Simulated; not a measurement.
Species: Lv. Configuration: [Rn] 5f14 6d10 7s2 7p4 (a chosen configuration; the ground configuration is not known).

All-electron calculation, Dirac Kohn-Sham, LDA (Slater exchange, Perdew-Zunger correlation), spin-unpolarised, spherical densities, finite nucleus; open shells fill j = l - 1/2 first; Fermi nuclear charge, rms radius 6.12 fm (estimated from 0.836 A^(1/3) + 0.57 fm). Program: a radial shooting solver on a logarithmic mesh with Libxc functionals.

Energy parts (eV):
| part | energy |
|---|---|
| total | -1420813.35 |
| kinetic | 2117779.92 |
| electron-nucleus | -4017955.04 |
| Hartree | 499261.07 |
| exchange-correlation | -19899.30 |

Orbitals (lengths in bohr, moments of r in powers of bohr):
orbital,occ.,eigenvalue (eV),<1/r>,small-component weight
1s1/2,2,-210828.3,204.2,2.25e-01
2s1/2,2,-43618.13,55.54,5.62e-02
2p1/2,2,-42702.60,56.97,5.73e-02
2p3/2,4,-29399.51,30.00,4.19e-02
3s1/2,2,-11791.18,19.21,1.98e-02
3p1/2,2,-11301.97,19.45,2.00e-02
3p3/2,4,-8065.288,12.28,1.54e-02
3d3/2,4,-7256.648,12.18,1.53e-02
3d5/2,6,-6730.291,11.21,1.44e-02
4s1/2,2,-3433.551,8.114,7.80e-03
4p1/2,2,-3184.554,8.097,7.77e-03
4p3/2,4,-2251.077,5.666,5.98e-03
4d3/2,4,-1854.641,5.502,5.75e-03
4d5/2,6,-1710.239,5.151,5.40e-03
4f5/2,6,-1191.119,4.945,5.05e-03
4f7/2,8,-1148.116,4.815,4.90e-03
5s1/2,2,-928.1497,3.758,3.03e-03
5p1/2,2,-813.0908,3.674,2.93e-03
5p3/2,4,-537.5486,2.731,2.20e-03
5d3/2,4,-367.7674,2.534,1.95e-03
5d5/2,6,-329.8650,2.388,1.81e-03
5f5/2,6,-127.0929,2.045,1.38e-03
5f7/2,8,-118.5470,1.991,1.33e-03
6s1/2,2,-187.5306,1.701,9.59e-04
6p1/2,2,-143.4721,1.599,8.65e-04
6p3/2,4,-80.4903,1.198,5.75e-04
6d3/2,4,-28.1609,0.9591,3.78e-04
6d5/2,6,-22.5742,0.8897,3.30e-04
7s1/2,2,-20.2836,0.6598,1.80e-04
7p1/2,2,-9.9622,0.5470,1.22e-04
7p3/2,2,-3.8131,0.3671,5.36e-05

The highest occupied level is 7p3/2 at -3.813 eV. The electron density at the nucleus is 5.027e+07 e/bohr^3.

Time and hardware: the calculation behind this needed 0.23 s of wall time on one thread (processor not recorded).
